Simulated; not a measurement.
Program: an electronic-structure code.

Basis-set series for C3H5Br, SMILES `C/C=C/Br`. The species carries charge 0 and has multiplicity 1. The structure was optimised at the PBE0-D4/def2-TZVP level.

```xyz
9

C    -0.772    0.769    0.536
C     0.011    0.032   -0.495
C     0.884   -0.917   -0.204
Br    1.872   -1.848   -1.507
H    -1.846    0.639    0.374
H    -0.570    1.843    0.481
H    -0.533    0.427    1.545
H    -0.154    0.298   -1.536
H     1.108   -1.242    0.805
```

| functional | basis | functions | energy (Eh) | HOMO (eV) | LUMO (eV) |
| --- | --- | --- | --- | --- | --- |
| PBE0-D4 | def2-SVP | 99 | -2690.62530 | -6.96 | 0.18 |
| PBE0-D4 | def2-QZVPP | 410 | -2691.12556 | -7.06 | -0.09 |
| ωB97M-V | def2-SVP | 99 | -2690.85097 | -9.10 | 2.40 |
| ωB97M-V | def2-QZVPP | 410 | -2691.35527 | -9.22 | 1.78 |

(1) Give the rows for def2-TZVPP. (Estimate.)

Answers

(1) The calculation gave: 
```csv
functional,basis,functions,energy (Eh),HOMO (eV),LUMO (eV)
PBE0-D4,def2-TZVPP,211,-2691.06644,-7.04,-0.03
ωB97M-V,def2-TZVPP,211,-2691.29820,-9.20,2.08
```

Positive LUMOs are unbound and depend on the basis. Scalar relativity is left out up to krypton.

Wall times of runs on this molecule (9 atoms): PBE0-D4/def2-SVP single point, 0.95 s; PBE0-D4/def2-QZVPP single point, 5.5 s; wB97M-V/def2-TZVPP single point, 8.5 s; PBE0-D4/def2-TZVP vibrational analysis, 90 s. They ran on 4 threads of Arm Neoverse V1. The hosts were shared with other jobs. The program was a development build.
